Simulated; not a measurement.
Abridged output of a molecular run:

```
Functional definition: HF
1864 factors; integrals over basis functions are off by at most 1.2e-3 eV
mean field evaluation 1: about -10851.1461 eV, gradient 5.5e1 eV
mean field evaluation 2: about -10851.2746 eV, gradient 5.5e1 eV
mean field evaluation 4: about -10857.4037 eV, gradient 4.8e0 eV
mean field evaluation 8: about -10857.4794 eV, gradient 3.8e-1 eV
mean field -10857.48039656 eV, -399.0050451091 hartree, gradient 9.7e-6 eV, S^2 0.000000; 0 other end points of the search recorded, 0 dependent functions left out
8 core orbitals not correlated: weight in the atoms' cores, before any rotation towards them, 1.000 or more for the frozen orbitals, at most 0.000 for the correlated occupied ones
reference -10857.48039656 eV, -399.0050451091 hartree; 20, 20 occupied and 258, 258 virtual orbitals, 1864 factors
second order -30.12467064 eV of doubles, -0.00000000 eV of singles
cycle   1  -29.95510969 eV  change    1.7e-1 eV  update   1.3e-1
cycle   2  -30.65862205 eV  change   -7.0e-1 eV  update   4.0e-2
cycle   3  -30.83702083 eV  change   -1.8e-1 eV  update   2.4e-2
cycle   4  -30.83179534 eV  change    5.2e-3 eV  update   7.5e-3
cycle   5  -30.82548686 eV  change    6.3e-3 eV  update   4.0e-3
cycle   6  -30.82686140 eV  change   -1.4e-3 eV  update   1.5e-3
cycle   7  -30.82663135 eV  change    2.3e-4 eV  update   5.9e-4
cycle   8  -30.82639109 eV  change    2.4e-4 eV  update   1.9e-4
cycle   9  -30.82646274 eV  change   -7.2e-5 eV  update   7.1e-5
cycle  10  -30.82650648 eV  change   -4.4e-5 eV  update   2.6e-5
perturbative correction -1.14373911 eV, -0.0420316371 hartree
Total energy: -10889.45064215 eV, -400.1799299644 hartree
```

Its atoms:

Z-matrix (Å, degrees):
```
C
O 1 1.397
H 1 1.097 2 109.2
H 1 1.101 2 113.1 3 -119.2
H 1 1.101 2 112.9 3 118.8
In 2 1.998 1 122.0 3 176.8
N 6 2.017 2 109.6 1 -3.5
C 6 2.126 2 117.2 1 -178.3
H 7 1.009 6 118.1 2 21.6
H 7 1.008 6 120.3 2 160.7
H 8 1.090 6 110.3 2 -118.7
H 8 1.089 6 108.9 2 1.3
H 8 1.090 6 110.0 2 121.4
```

Which basis set was used?
A. cc-pV(Q+d)Z
B. def2-TZVPPD
C. def2-TZVPP
D. def2-SVPD

C. It gives 286 functions.

Write the keys of the input that set method, charge and spin (a neutral closed shell needs none for the last two).


```yaml
correlation: {method: ccsd_t}
```

Wall times of runs on this molecule (13 atoms): CCSD(T)/def2-SVP single point, 12 s; CCSD(T)/def2-TZVPP single point, 18 s. They ran on one NVIDIA H100 GPU, with 2 threads of AMD EPYC 7R13. The hosts and some GPUs were shared with other jobs. The program was a development build.
